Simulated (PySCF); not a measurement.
CH5BSe. Atoms are numbered in the order given.

```xyz
8

B     -0.6688     0.9954     0.0000
H     -1.8730     1.0856     0.0000
C      0.2542     2.2555     0.0000
H      0.0127     2.8809    -0.8775
H      0.0127     2.8809     0.8775
H      1.3353     2.0555     0.0000
Se     0.1026    -0.7615     0.0000
H     -1.1568    -1.5213     0.0000
```

The structure is a stationary point at PBE0-D3(BJ)/def2-SVP. Other conformers were not sampled.

Method: PBE/def2-TZVPD (PySCF).

Mulliken values depend strongly on the basis, most of all with diffuse functions as here. ESP charges are fitted to the potential on shells at 1.4 to 2.0 van der Waals radii. Atomic charges (e):

| atom | IAO | ESP fit | Mulliken | meta-Löwdin |
|---|---|---|---|---|
| B1 | -0.07 | ? | 0.02 | -0.09 |
| H2 | 0.02 | ? | 0.00 | 0.02 |
| C3 | -0.58 | -0.52 | -0.49 | -0.45 |
| H4 | 0.17 | 0.14 | 0.19 | 0.15 |
| H5 | 0.17 | 0.14 | 0.19 | 0.15 |
| H6 | 0.15 | 0.17 | 0.18 | 0.12 |
| Se7 | 0.06 | ? | -0.24 | 0.04 |
| H8 | 0.06 | 0.12 | 0.13 | 0.07 |

What belongs in the gaps? (The exact figures need the calculation; the answer reports its results.)


- B1, ESP fit: 0.24
- H2, ESP fit: -0.10
- Se7, ESP fit: -0.19
